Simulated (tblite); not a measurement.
Parent: `[CH2:1]=[C:2]([CH3:3])[P:4]([CH3:5])[CH:6]1[CH2:7][CH2:8]1` with C1–C2–P4–C5 -26°, C2–P4–C6–C7 -101°, C7H13P.

Computed geometry: GFN2-xTB, gas phase. One conformer each, not checked by frequencies here.

```csv
coordinate of the parent,value
C1=C2,1.326 Å
C2–C3,1.499 Å
C2–P4,1.836 Å
P4–C5,1.850 Å
P4–C6,1.843 Å
C6–C7,1.501 Å
C7–C8,1.493 Å
C6–C8,1.502 Å
C1–C2–C3,122.4°
C1–C2–P4,123.7°
C3–C2–P4,113.7°
C2–P4–C5,101.5°
C2–P4–C6,97.7°
C5–P4–C6,96.8°
P4–C6–C7,119.1°
P4–C6–C8,117.4°
C7–C6–C8,59.6°
C6–C7–C8,60.2°
C6–C8–C7,60.2°
```

Task: How does the shared frame change in `[CH3:1][P:2]([c:3]1[cH:4][cH:5][s:6][cH:7]1)[CH:8]1[CH2:9][CH2:10]1` with C1–P2–C3–C4 52°, C1–P2–C8–C9 -92°, C8H11PS? Atoms pair as P4 = P2, C5 = C1, C6 = C8, C7 = C10, C8 = C9 (parent first).

Result: 
| parent | relative | value in the relative | change |
| --- | --- | --- | --- |
| P4–C5 | P2–C1 | 1.855 Å | +0.005 |
| P4–C6 | P2–C8 | 1.838 Å | -0.005 |
| C6–C7 | C8–C10 | 1.501 Å | 0.000 |
| C7–C8 | C10–C9 | 1.492 Å | -0.001 |
| C6–C8 | C8–C9 | 1.502 Å | 0.000 |
| C5–P4–C6 | C1–P2–C8 | 97.1° | +0.3 |
| P4–C6–C7 | P2–C8–C10 | 119.1° | 0.0 |
| P4–C6–C8 | P2–C8–C9 | 117.5° | +0.1 |
| C7–C6–C8 | C10–C8–C9 | 59.6° | 0.0 |
| C6–C7–C8 | C8–C10–C9 | 60.2° | 0.0 |
| C6–C8–C7 | C8–C9–C10 | 60.2° | 0.0 |

Of the parent's bonds, P4–C5 and P4–C6 change most and about equally (-0.005 to +0.005 Å). Bonds of the relative outside the shared frame: P2–C3 1.824, C3–C4 1.423, C4–C5 1.354, C5–S6 1.720, S6–C7 1.720, C3–C7 1.362 Å. Point group C1 → C1.

Task: How does the shared frame change in `[CH3:1][P:2]([CH:3]1[CH2:4][CH2:5][CH2:6]1)[CH:7]1[CH2:8][CH2:9]1` with C1–P2–C3–C4 79°, C1–P2–C7–C8 -94°, P2–C3–C4–C5 129°, C3–C4–C5–C6 -11°, C4–C5–C6–C3 11°, P2–C7–C8–C9 -108°, C8H15P? Atoms pair as P4 = P2, C5 = C1, C6 = C7, C7 = C9, C8 = C8 (parent first).

Result: 
```tsv
parent	relative	value in the relative	change
P4–C5	P2–C1	1.852 Å	+0.002
P4–C6	P2–C7	1.839 Å	-0.004
C6–C7	C7–C9	1.502 Å	+0.001
C7–C8	C9–C8	1.492 Å	-0.001
C6–C8	C7–C8	1.502 Å	0.000
C5–P4–C6	C1–P2–C7	97.9°	+1.1
P4–C6–C7	P2–C7–C9	118.5°	-0.6
P4–C6–C8	P2–C7–C8	118.1°	+0.7
C7–C6–C8	C9–C7–C8	59.6°	0.0
C6–C7–C8	C7–C9–C8	60.2°	0.0
C6–C8–C7	C7–C8–C9	60.2°	0.0
```

Of the parent's bonds, P4–C6 changes most (-0.004 Å). Bonds of the relative outside the shared frame: P2–C3 1.861, C3–C4 1.540, C4–C5 1.535, C5–C6 1.535, C3–C6 1.540 Å. Point group C1 → C1.

Task: How does the shared frame change in `[CH3:1][P:2]([CH3:3])[CH2:4][P:5]([CH3:6])[CH:7]1[CH2:8][CH2:9]1` with C1–P2–C4–P5 -72°, P2–C4–P5–C6 -73°, C4–P5–C7–C8 -96°, C7H16P2? Atoms pair as C2 = C4, P4 = P5, C5 = C6, C6 = C7, C7 = C8, C8 = C9 (parent first).

Result: 
```tsv
parent	relative	value in the relative	change
C2–P4	C4–P5	1.858 Å	+0.022
P4–C5	P5–C6	1.845 Å	-0.005
P4–C6	P5–C7	1.838 Å	-0.005
C6–C7	C7–C8	1.502 Å	+0.001
C7–C8	C8–C9	1.492 Å	-0.001
C6–C8	C7–C9	1.502 Å	0.000
C2–P4–C5	C4–P5–C6	98.1°	-3.4
C2–P4–C6	C4–P5–C7	97.1°	-0.6
C5–P4–C6	C6–P5–C7	98.4°	+1.6
P4–C6–C7	P5–C7–C8	118.2°	-0.9
P4–C6–C8	P5–C7–C9	118.4°	+1.0
C7–C6–C8	C8–C7–C9	59.6°	0.0
C6–C7–C8	C7–C8–C9	60.2°	0.0
C6–C8–C7	C7–C9–C8	60.2°	0.0
```

Of the parent's bonds, C2–P4 changes most (+0.022 Å). Bonds of the relative outside the shared frame: C1–P2 1.845, P2–C3 1.852, P2–C4 1.859 Å. Point group C1 → C1.

Of two of the runs behind this (GFN2-xTB geometry optimisation; inputs of 24 to 25 atoms), the shorter needed 0.72 s of wall time and the longer 1 s, on one thread of Arm Neoverse V1 or Intel Xeon Platinum 8375C. The hosts were shared with other jobs, which can slow a run.
